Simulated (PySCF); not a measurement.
Structure problem from calculated spectra and properties.

Formula: C2H3Cl3GaN.

- Rotational structure: rotational constants A, B, C: 1.066, 0.696, 0.692 GHz [PBE0-D3(BJ)/def2-SVP]
- Dipole: 9.70 D [CAM-B3LYP/def2-SVPD]
- NMR, other nuclei: isotropic shieldings of nuclei other than C and H, by class: 23 (1 N), 906 (3 Cl), 1484 (1 Ga) ppm [GIAO B3LYP/pcSseg-1 (pcSseg-2 on Ga)]
- 13C NMR: chemical shifts (computed TMS as zero) by class: 119.0 (1 C), 0.2 (1 C) ppm [GIAO B3LYP/pcSseg-1 (pcSseg-2 on Ga)]
- 1H NMR: chemical shifts (computed TMS as zero) by class: 2.27 (3 H) ppm [GIAO B3LYP/pcSseg-1 (pcSseg-2 on Ga)]
- Polarisability: 98.0 au [CAM-B3LYP/def2-SVPD]
- Triplet: lowest triplet excitation (Tamm–Dancoff): 6.34 eV [TDA CAM-B3LYP/def2-SVPD]
- UV, first state: lowest singlet excitation: 6.77 eV (183 nm, f = 0.000) [TDDFT CAM-B3LYP/def2-SVPD]

The electronic properties come from PySCF, for the isolated species, density fitting. Levels stand in brackets. Isolated species at its PBE0-D3(BJ)/def2-SVP geometry, gas phase. The calculation is non-relativistic and has no spin–orbit coupling, an omission that weighs most on gallium. NMR classes are plain means over equivalent atoms (diastereotopic ones count apart unless rotation or inversion swaps them), as if these changed places fast.

Problem. Propose a structure and show how it fits.

Solution. 2 carbons fall into 2 classes; from least to most shielded: carbon bonded to C and N (119.0 ppm), carbon bonded to C and 3 H (0.2 ppm). All hydrogens form one class (2.27 ppm): hydrogen on carbon. The other shieldings belong to: 23 ppm, nitrogen bonded to C and Ga; 906 ppm, chlorine bonded to Ga; 1484 ppm, gallium bonded to 3 Cl and N. By its constants the optimised geometry is a nearly prolate symmetric top. Structure: Ga(NCMe)Cl3 (`CC#[N]->[Ga]([Cl])([Cl])[Cl]`). Computed isomers that give other values at the same levels: `C[N+]#[C-]->[Ga]([Cl])([Cl])[Cl]` (13C chemical shifts (computed TMS as zero) by class: 140.0 (1 C), 26.1 (1 C) ppm). The assignments are read from this structure; whether some other isomer fits the data as well wasn't checked.

Wall time of the runs with 10 atoms in the input: B3LYP/pcSseg-1 Ga:pcSseg-2 NMR shielding (2 runs), 29 s to 1.8 min each; TDDFT CAM-B3LYP/def2-SVPD, 70 s; PBE0-D3(BJ)/def2-SVP geometry optimisation, 97 s. They ran on one thread of Arm Neoverse V1 or Intel Xeon at 2.5 GHz. Each time covers all that its run computed. The hosts were shared, so the times are rough.
